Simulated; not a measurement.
Reactions of CH4FGaOS (`C[S][Ga]([OH])[F]`).

Computed with an electronic-structure code on PBE0-D4/def2-TZVP structures; ΔE is electronic, products minus reactants. CCSD(T)/CBS is the MP2 limit (def2-TZVPP, def2-QZVPP) plus CCSD(T) − MP2 in def2-TZVPP, frozen cores. This one scheme is used for every species, atoms too. For atomizations the MP2-based limit and the directly extrapolated one differ by several kJ/mol either way, and by 10 to 25 for some Ge, Se and Sn compounds, so smaller differences from it don't rank the levels. Open shells (•) are unrestricted, without spin–orbit coupling. Spin–orbit coupling would lower the free atoms: a little for C, F, O, S; clearly for Ga. For Ga outer-core shells are correlated without core-valence functions, so the limit isn't a true one: a few kJ/mol of doubt a bond, and 10 to 20 or more in all where bonds break to atoms. Scalar relativity is left out up to krypton. One conformer a species, not always the lowest.

(1) Order these by ΔE at CCSD(T)/CBS, lowest first. (Estimate.)
A. `C[S][Ga]([OH])[F]` + H₂S → `[OH][Ga]([F])[SH]` + CH₃SH
B. `C[S][Ga]([OH])[F]` → C• + F• + Ga• + 4 H• + O• + S•
C. `C[S][Ga]([OH])[F]` + H₂ → `[OH][GaH][F]` + CH₃SH
D. `C[S][Ga]([OH])[F]` + `N[SiH2]F` → `CN[SiH2]F` + `[OH][Ga]([F])[SH]`
E. `C[S][Ga]([OH])[F]` + H–F → `C[S][Ga]([F])[F]` + H₂O
F. `C[S][Ga]([OH])[F]` → `C[O][Ga]([F])[SH]`

Largest T1 diagnostic: 0.015, for `[OH][GaH][F]`.

Answers

(1) E (-0.20 eV), A (-0.02 eV), D (+0.25 eV), F (+0.48 eV), C (+0.69 eV), B (+33.22 eV).

Wall times of runs on species here (2 to 10 atoms): PBE0-D4/def2-TZVPP single point (12 runs), 0.05 to 6 s each on 2 to 4 threads; PBE0-D4/def2-TZVP vibrational analysis (11 runs), 0.15 s to 3.2 min each on 2 to 4 threads, plus one NVIDIA H100 GPU for one of the runs. They ran on various AMD EPYC, Arm Neoverse and Intel Xeon processors (where recorded). Some hosts and some GPUs were shared with other jobs. The program was a development build.
